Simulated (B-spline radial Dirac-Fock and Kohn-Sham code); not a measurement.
## Core and valence levels of Bk⁴⁶⁺

System: berkelium as Bk⁴⁶⁺, 1s2 2s2 2p6 3s2 3p6 3d10 4s2 4p6 4d10 4f5; nuclear rms radius 5.8153 fm (A = 247).

Method: ΔSCF Dirac-Fock with Breit, self-energy and vacuum polarisation, finite nucleus, configuration average. Computed with a radial atomic solver. No correlation. Energies are counted from the vacuum level.

All terms are in eV, carry their sign (relaxation lowers the binding energy) and add up to the binding energy; ⟨r⟩ is the mean radius of the orbital in the initial state.

```tsv
subshell	−ε (Koopmans)	relaxation	Gaunt	retardation	self-energy	vacuum polarisation	binding energy	⟨r⟩ (bohr)
K (1s)	134589.0	-81.78	-641.13	62.38	-425.03	115.05	133618.5	0.013
L1 (2s)	27490.7	-38.54	-81.65	6.59	-72.22	19.03	27323.9	0.052
L2 (2p1/2)	26603.9	-44.61	-136.21	12.53	-8.40	2.74	26429.9	0.042
L3 (2p3/2)	21600.7	-37.61	-84.40	20.63	-6.80	-0.53	21492.0	0.053
M1 (3s)	8614.1	-13.90	-17.62	1.50	-17.21	4.55	8571.4	0.135
M2 (3p1/2)	8212.9	-15.33	-28.55	2.16	-2.51	0.74	8169.4	0.126
M3 (3p3/2)	7019.3	-12.49	-17.53	4.42	-1.93	-0.16	6991.7	0.145
M4 (3d3/2)	6401.6	-15.47	-13.04	1.29	0.96	-0.18	6375.2	0.125
M5 (3d5/2)	6168.5	-14.49	-9.46	1.41	0.38	-0.17	6146.1	0.131
N1 (4s)	3607.2	-2.68	-5.33	0.53	-5.18	1.38	3595.9	0.282
N2 (4p1/2)	3421.9	-2.88	-8.33	0.68	-0.74	0.23	?	0.278
N3 (4p3/2)	3062.2	-2.18	-5.01	1.37	-0.58	-0.05	3055.7	0.309
N4 (4d3/2)	2771.1	-2.50	-3.49	0.40	0.26	-0.05	2765.7	0.299
N5 (4d5/2)	2702.5	-2.25	-2.47	0.45	0.09	-0.05	2698.2	0.307
N6,7 (4f)	2349.5	-2.82	-0.75	0.13	0.21	-0.04	2346.2	0.285
```

Q: Which binding energy belongs in the row of N2 (4p1/2)?

A: 3410.9 eV, the sum of the terms in that row (to rounding).

For the deepest level, K (1s), the Breit terms make up -0.433 % of the binding energy, QED -0.232 % and orbital relaxation -0.061 %.

Spin-orbit splittings: 2p 4937.9 eV, 3p 1177.8 eV, 3d 229.0 eV, 4p 355.2 eV, 4d 67.47 eV.

Going to the tabulated ground configuration of the next ion removes an electron from N6,7 (4f), computed at 2346.2 eV. NIST lists 2320 ± 120 eV as the ionisation energy of this species (theoretical), -26.21 eV from the computed value, within the stated uncertainty.
